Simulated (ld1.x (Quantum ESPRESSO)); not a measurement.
In (Z = 49) RRKJ: all-electron and pseudo phase curves

```
Element                 : indium
Generator               : ld1.x (Quantum ESPRESSO) 7.5
Type                    : norm-conserving RRKJ (Kleinman–Bylander form)
Functional              : PBE
Relativity              : scalar-relativistic
Frozen core             : [Kr] 4d10
Valence charge          : 3
Reference configuration : 5s2 5p1
Partial waves           : 5s (bound): rc 2.35 bohr; 5p (bound): rc 2.95 bohr
Local potential         : the p channel
Core correction         : Bessel-smoothed model core, default radius (core density twice the valence density)
rho0                    : 0.005
```

The phase is arctan(r·u′/u) with u = r·R(r), unwrapped; energies in Ry, scanned from -3 to 5 Ry. A pole is an energy at which the radial function vanishes at the test radius. The pseudo phase is shifted by a multiple of π to meet the all-electron one at the reference energy, and phase errors are pseudo minus all-electron; the curves can meet again beyond the range given. Levels narrower than the energy grid can be missing from the lists of poles.

Task: For each channel, where are the poles, and over which energies does the pseudopotential scatter like the atom?

Result:

```tsv
channel	radius (bohr)	reference energy (Ry)	poles, all-electron	poles, pseudo	unbroken range about the reference energy with phases within 0.05 rad	phase error 1 Ry above the reference energy (rad)
s	3.20	-0.60	0.03	-0.00, 1.71	below 0.6	-0.027
p	3.20	-0.19	0.94	0.90	below 2.0	-0.007
```

Phases in the s channel:

| E (Ry) | all-electron | pseudo |
| --- | --- | --- |
| -3.00 | 1.362 | 1.362 |
| -2.52 | 1.333 | 1.332 |
| -2.04 | 1.286 | 1.285 |
| -1.56 | 1.192 | 1.190 |
| -1.08 | 0.868 | 0.862 |
| -0.60 | -0.983 | -0.983 |
| -0.12 | -1.517 | -1.523 |
| 0.36 | -1.657 | -1.681 |
| 0.84 | -1.756 | -1.872 |
| 1.32 | -1.881 | -4.168 |
| 1.80 | -2.157 | -4.749 |
| 2.28 | -3.187 | -4.897 |
| 2.76 | -4.205 | -5.092 |
| 3.24 | -4.470 | -5.709 |
| 3.72 | -4.577 | -7.109 |
| 4.20 | -4.638 | -7.532 |
| 4.68 | -4.679 | -7.670 |

Run time: the run behind this took 1.4 s of wall time on one thread (processor not recorded).
